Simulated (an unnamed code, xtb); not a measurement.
One start, two levels: CH6Cl2Si2 (intended: SMILES [SiH3][C@H](Cl)[SiH2]Cl), every atom displaced at random, sigma 0.10 A.

```xyz
11

Si    -0.2961    -1.1660     1.0673
C      0.3584    -0.4122    -0.3481
Cl     2.3930    -0.2655    -0.3640
Si    -0.2890     1.2753    -0.7611
Cl     0.5345     2.1824    -2.3583
H     -1.7416    -1.2116     0.9122
H      0.0414    -0.3283     2.1406
H      0.3950    -2.5352     1.2240
H      0.2118    -0.9767    -1.2997
H     -1.8002     1.2237    -0.7460
H      0.1930     2.2142     0.5330
```
Charge 0, spin multiplicity 1.

With GFN2-xTB in xtb 6.7.1 the first stationary point (minimum) lies 124.4 kJ/mol below the start; the intended bonds are there; point group C1.

Problem. What does B3LYP (VWN5)/def2-TZVP, restricted as run in the unnamed code give from the same start?

Solution. The same connectivity: the first stationary point (minimum) lies 112.2 kJ/mol below the start; the intended bonds are there; point group C1.
Bond lengths (Å): Si1–C2 1.898, Si1–H6 1.484, Si1–H7 1.479, Si1–H8 1.478, C2–Cl3 1.825, C2–Si4 1.882, C2–H9 1.093, Si4–Cl5 2.065, Si4–H10 1.479, Si4–H11 1.474; angles (°): C2–Si1–H6 108.5, C2–Si1–H7 109.6, C2–Si1–H8 109.2, H6–Si1–H7 109.5, H6–Si1–H8 109.8, H7–Si1–H8 110.2, Si1–C2–Cl3 107.9, Si1–C2–Si4 115.8, Si1–C2–H9 108.6, Cl3–C2–Si4 109.3, Cl3–C2–H9 106.0, Si4–C2–H9 108.8, C2–Si4–Cl5 110.9, C2–Si4–H10 108.5 (the first ones only).  Bonds are judged by distance (1.2 times the sum of covalent radii, 1.32 for bridging hydrogen, 1.5 where pieces are held stiffly; atoms across a flat four-ring of two O, N, S or halogen bridges, and doubly bridged s-block atoms, are not joined).
